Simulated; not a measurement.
Two isomers of CH8ClNOSi2: A = `CO[SiH2]N[SiH2]Cl`, B = `CO[Si](N)([SiH3])Cl`.

Program: an electronic-structure code. Geometries: PBE0-D4/def2-TZVP. ΔE: electronic, gas phase. CBS: MP2 limit from def2 TZ/QZ plus the TZ coupled-cluster correction, frozen cores. Functionals use def2-TZVPP. B3LYP here is the variant with VWN-RPA as its local correlation; programs differ in this. Each species was taken in one conformer, which may not be the lowest.

A:

```xyz
14

C     1.673    1.120    0.873
O     1.025    1.238   -0.374
Si    0.552   -0.043   -1.275
N    -0.543   -1.095   -0.446
Si   -2.086   -0.695    0.170
Cl   -2.024   -0.089    2.144
H     2.596    0.533    0.791
H     1.931    2.122    1.219
H     1.020    0.651    1.616
H     1.713   -0.897   -1.644
H    -0.106    0.567   -2.448
H    -0.159   -1.984   -0.156
H    -2.609    0.443   -0.615
H    -2.984   -1.871    0.145
```

B:

Z-matrix (Å, degrees):
```
C
O 1 1.414
H 1 1.094 2 110.5
H 1 1.094 2 111.3 3 -121.1
H 1 1.091 2 108.0 3 119.1
Si 2 1.630 1 124.8 3 75.9
Si 6 2.332 2 104.8 1 -178.6
N 6 1.705 2 111.6 1 53.6
Cl 6 2.072 2 110.7 1 -60.9
H 7 1.486 6 111.3 2 54.1
H 7 1.489 6 109.8 2 -66.7
H 7 1.488 6 109.2 2 174.6
H 8 1.006 6 121.1 2 -137.1
H 8 1.007 6 121.9 2 68.1
```

Question: Which isomer does CCSD(T)/CBS put lower? Give the gap. (Best estimate.)

Answer: The calculation gave: A, by 13.3 kcal/mol.

Question: Give E(B) − E(A) in kcal/mol with CCSD(T)/def2-TZVPP, B3LYP-D4, ωB97M-V, r2SCAN-D4, B2PLYP, PBE-D4, HF/def2-TZVPP. (An estimate is asked.)

Answer: Computed: CCSD(T)/def2-TZVPP 13.5, B3LYP-D4 12.3, ωB97M-V 13.6, r2SCAN-D4 11.2, B2PLYP 13.7, PBE-D4 8.2, HF/def2-TZVPP 17.2. None reverses the order clearly.

Largest T1 diagnostic: 0.011.

In def2-TZVPP, CCSD(T) changes the Hartree–Fock value by −3.7 kcal/mol (the triples alone add −0.5 kcal/mol) and MP2 changes it by −2.1 kcal/mol. From PBE to PBE0 (25 % exact exchange), in def2-TZVPP and without D4, E(B) − E(A) moves by +1.6 kcal/mol.

Wall times of runs on species here (14 atoms): PBE0-D4/def2-TZVPP single point (2 runs), 1.8 to 3.1 s each; PBE-D4/def2-TZVPP single point (2 runs), 2.1 to 3.6 s each; B3LYP-D4/def2-TZVPP single point (2 runs), 2.5 to 3.3 s each; wB97M-V/def2-TZVPP single point (2 runs), 3.4 to 4.9 s each; CCSD(T)/def2-TZVPP single point (2 runs), 7 to 8.5 s each; PBE0-D4/def2-TZVP relaxation (2 runs), 27 s to 2 min each. They ran on one NVIDIA H100 GPU, with 2 threads of AMD EPYC 7R13. The hosts and some GPUs were shared with other jobs. The program was a development build.
